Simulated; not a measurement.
Cu(CO)I (CuCIO). The state is a singlet with charge 0. Geometry PBE0-D4/def2-SVP.

```xyz
4

Cu    0.376    0.349    0.310
C    -0.763   -0.721   -0.642
O    -1.467   -1.381   -1.228
I     1.853    1.753    1.560
```

In the def2 sets I takes a core potential; there is no spin–orbit coupling. B3LYP takes the VWN-RPA correlation.

**Question.** Estimate the orbital energies around the gap (eV) with PBE-D4/def2-TZVPD, r2SCAN-D4/def2-TZVPD, r2SCANh-D4/def2-TZVP, B3LYP-D4/def2-TZVP, PBE0-D4/def2-TZVPD.

**Answer.** 
```
orbital  PBE-D4/def2-TZVPD  r2SCAN-D4/def2-TZVPD  r2SCANh-D4/def2-TZVP  B3LYP-D4/def2-TZVP  PBE0-D4/def2-TZVPD
 HOMO−9             -12.88                -13.33                -14.08              -14.50              -14.90
 HOMO−8             -12.66                -13.20                -13.96              -14.41              -14.76
 HOMO−7              -8.26                 -8.45                 -9.14               -9.76              -10.08
 HOMO−6              -8.26                 -8.45                 -9.14               -9.76              -10.08
 HOMO−5              -8.01                 -8.25                 -8.79               -9.40               -9.76
 HOMO−4              -7.61                 -7.84                 -8.67               -9.40               -9.76
 HOMO−3              -7.61                 -7.84                 -8.67               -9.27               -9.56
 HOMO−2              -7.07                 -7.23                 -7.64               -7.87               -8.10
 HOMO−1              -6.08                 -6.29                 -6.59               -6.71               -6.96
   HOMO              -6.08                 -6.29                 -6.59               -6.71               -6.96
   LUMO              -3.52                 -3.40                 -3.03               -2.85               -2.69
 LUMO+1              -3.52                 -3.40                 -3.03               -2.85               -2.69
 LUMO+2              -0.95                 -0.56                 -0.20               -0.33               -0.15
 LUMO+3              -0.13                  0.42                  1.62                1.21                0.27
 LUMO+4              -0.03                  0.42                  2.12                2.17                0.61
 LUMO+5              -0.03                  0.50                  2.12                2.17                0.61
```

Wall time of the runs with 4 atoms in the input: PBE-D4/def2-TZVPD single point, 1.5 s; B3LYP-D4/def2-TZVP single point, 1.7 s; r2SCANh-D4/def2-TZVP single point, 2.4 s; PBE0-D4/def2-TZVPD single point, 2.6 s; r2SCAN-D4/def2-TZVPD single point, 2.8 s. They ran on 4 threads of AMD EPYC 7B13. Launch command: `dft run in.yaml --threads 4 --pin off --events-out ev --progress --plain --max-ram 3916MiB`. The times give a sense of scale, and aren't a controlled comparison. The hosts were shared, and the program was a development build.
